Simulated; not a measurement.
C$_{2}$H$_{7}$OSi (SMILES C[SiH](C)[O]), doublet, at a GFN2-xTB geometry. Base run: B3LYP/STO-3G.

Here is a job for the program.
Input:
```yaml
crystal:
  periodic: [false, false, false]
  atoms:
    - {symbol: C, position_ang: [-1.25117299, -1.14189568, -0.08340094]}
    - {symbol: Si, position_ang: [-0.05201846, 0.40660041, -0.28931395]}
    - {symbol: C, position_ang: [1.52901773, -0.73370817, -0.00961272]}
    - {symbol: O, position_ang: [-0.23588869, 1.46340425, 0.79243281]}
    - {symbol: H, position_ang: [-1.03290529, -1.90381264, -0.81733669]}
    - {symbol: H, position_ang: [-1.16645880, -1.53241009, 0.91999748]}
    - {symbol: H, position_ang: [-2.23728515, -0.72883310, -0.24052025]}
    - {symbol: H, position_ang: [-0.06203034, 0.73298104, -1.71758477]}
    - {symbol: H, position_ang: [1.50806457, -1.13973666, 0.99098121]}
    - {symbol: H, position_ang: [2.36169124, -0.05361154, -0.11846018]}
    - {symbol: H, position_ang: [1.57722329, -1.52059366, -0.74806204]}
basis:
  gaussian:
    orbitals: STO-3G
hamiltonian:
  xc: b3lyp
magnetization: {spin_polarized: true, initial_magnetization: 1}
```

Variants of this job, named by their change:

```tsv
change	ΔE vs base (kcal/mol)	<S^2>
base	0.000	0.756
charge = 0; multiplicity = 4	211.7	3.768
charge = 1; multiplicity = 1	192.1	0.000
charge = 0; multiplicity = 4; reference = restricted open-shell	214.4	3.750
charge = 1; multiplicity = 3; reference = restricted open-shell	166.2	2.000
reference = restricted open-shell	0.69	0.750
charge = 2; multiplicity = 2	529.3	1.110
charge = 1; multiplicity = 3	163.9	2.016
charge = 0; multiplicity = 6	461.1	8.763
charge = 0; multiplicity = 6; reference = restricted open-shell	463.6	8.750
charge = -1; multiplicity = 1	59.89	0.000
```

All states are at the same geometry, so the differences are vertical. Another spin state of an ion may lie lower. Anions depend strongly on diffuse functions, and one that lies above the neutral species isn't bound at this level. A row whose <S^2> is well above S(S+1) is a mixture of spin states.
